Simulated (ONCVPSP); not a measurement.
Logarithmic derivatives: Rh (Z = 45), ONCV

* Element: Rh
* Generator: ONCVPSP 4.0.1
* Type: optimised norm-conserving Vanderbilt (ONCV)
* Functional: PBEsol
* Relativity: scalar-relativistic
* Frozen core: [Ar] 3d10
* Valence charge: 17
* Reference configuration: 4s2 4p6 4d8 5s1
* Partial waves: 4s+5s: rc 1.75 bohr, ncon 4, nbas 8, qcut 7.1 1/bohr, 2 projectors; 4p: rc 1.40 bohr, ncon 4, nbas 7, qcut 10.6 1/bohr, 2 projectors, debl 1.6 Ha; 4d: rc 1.65 bohr, ncon 3, nbas 8, qcut 9.2 1/bohr, 2 projectors, debl 1 Ha
* Local potential: polynomial inside 1.30 bohr (lpopt 1, dvloc0 4 Ha)
* Core correction: Teter function, fcfact 4.25, rcfact 1.25

In the p channel the program set the typed energies aside and used -1.851, 0.250 Ha.

The phase is arctan(r·R′/R) of the radial function R(r), unwrapped; energies in Ha, scanned from -5 to 5 Ha. A pole is an energy at which the radial function vanishes at the test radius. The pseudo phase is shifted by a multiple of π to meet the all-electron one at the reference energy, and phase errors are pseudo minus all-electron; the curves can meet again beyond the range given. Levels narrower than the energy grid can be missing from the lists of poles.

```
channel  radius (bohr)  reference energy (Ha)  poles, all-electron  poles, pseudo  unbroken range about the reference energy with phases within 0.05 rad  phase error 1 Ha above the reference energy (rad)
      s           1.78                  -0.16                -2.80    -2.80, 3.79                                                              below 3.2                                             -0.014
      p           1.42                  -1.85                -0.46          -0.46                                                        the whole range                                             -0.000
      d           1.67                  -0.22                 0.91           0.91                                                        the whole range                                             -0.000
```

Phases in the d channel:

```json
{"E (Ha)": "-4.96", "all-electron": "1.325", "pseudo": "1.325"}
{"E (Ha)": "-4.72", "all-electron": "1.316", "pseudo": "1.316"}
{"E (Ha)": "-4.48", "all-electron": "1.307", "pseudo": "1.307"}
{"E (Ha)": "-4.24", "all-electron": "1.296", "pseudo": "1.296"}
{"E (Ha)": "-4.00", "all-electron": "1.284", "pseudo": "1.284"}
{"E (Ha)": "-3.76", "all-electron": "1.270", "pseudo": "1.270"}
{"E (Ha)": "-3.52", "all-electron": "1.254", "pseudo": "1.254"}
{"E (Ha)": "-3.28", "all-electron": "1.236", "pseudo": "1.236"}
{"E (Ha)": "-3.04", "all-electron": "1.214", "pseudo": "1.214"}
{"E (Ha)": "-2.80", "all-electron": "1.188", "pseudo": "1.188"}
{"E (Ha)": "-2.56", "all-electron": "1.156", "pseudo": "1.156"}
{"E (Ha)": "-2.32", "all-electron": "1.115", "pseudo": "1.115"}
{"E (Ha)": "-2.08", "all-electron": "1.062", "pseudo": "1.062"}
{"E (Ha)": "-1.84", "all-electron": "0.990", "pseudo": "0.990"}
{"E (Ha)": "-1.60", "all-electron": "0.885", "pseudo": "0.885"}
{"E (Ha)": "-1.36", "all-electron": "0.723", "pseudo": "0.723"}
{"E (Ha)": "-1.12", "all-electron": "0.458", "pseudo": "0.458"}
{"E (Ha)": "-0.88", "all-electron": "0.034", "pseudo": "0.034"}
{"E (Ha)": "-0.64", "all-electron": "-0.484", "pseudo": "-0.484"}
{"E (Ha)": "-0.40", "all-electron": "-0.892", "pseudo": "-0.892"}
{"E (Ha)": "-0.16", "all-electron": "-1.146", "pseudo": "-1.146"}
{"E (Ha)": "0.08", "all-electron": "-1.304", "pseudo": "-1.304"}
{"E (Ha)": "0.32", "all-electron": "-1.410", "pseudo": "-1.410"}
{"E (Ha)": "0.56", "all-electron": "-1.487", "pseudo": "-1.487"}
{"E (Ha)": "0.80", "all-electron": "-1.547", "pseudo": "-1.547"}
{"E (Ha)": "1.04", "all-electron": "-1.598", "pseudo": "-1.598"}
{"E (Ha)": "1.28", "all-electron": "-1.643", "pseudo": "-1.643"}
{"E (Ha)": "1.52", "all-electron": "-1.685", "pseudo": "-1.685"}
{"E (Ha)": "1.76", "all-electron": "-1.728", "pseudo": "-1.728"}
{"E (Ha)": "2.00", "all-electron": "-1.772", "pseudo": "-1.772"}
{"E (Ha)": "2.24", "all-electron": "-1.823", "pseudo": "-1.823"}
{"E (Ha)": "2.48", "all-electron": "-1.881", "pseudo": "-1.881"}
{"E (Ha)": "2.72", "all-electron": "-1.955", "pseudo": "-1.955"}
{"E (Ha)": "2.96", "all-electron": "-2.052", "pseudo": "-2.053"}
{"E (Ha)": "3.20", "all-electron": "-2.190", "pseudo": "-2.190"}
{"E (Ha)": "3.44", "all-electron": "-2.395", "pseudo": "-2.396"}
{"E (Ha)": "3.68", "all-electron": "-2.708", "pseudo": "-2.708"}
{"E (Ha)": "3.92", "all-electron": "-3.134", "pseudo": "-3.135"}
{"E (Ha)": "4.16", "all-electron": "-3.564", "pseudo": "-3.565"}
{"E (Ha)": "4.40", "all-electron": "-3.883", "pseudo": "-3.884"}
{"E (Ha)": "4.64", "all-electron": "-4.091", "pseudo": "-4.092"}
{"E (Ha)": "4.88", "all-electron": "-4.229", "pseudo": "-4.229"}
```

Run time: the ONCVPSP run behind this needed 5.1 s of wall time on one thread (processor not recorded).
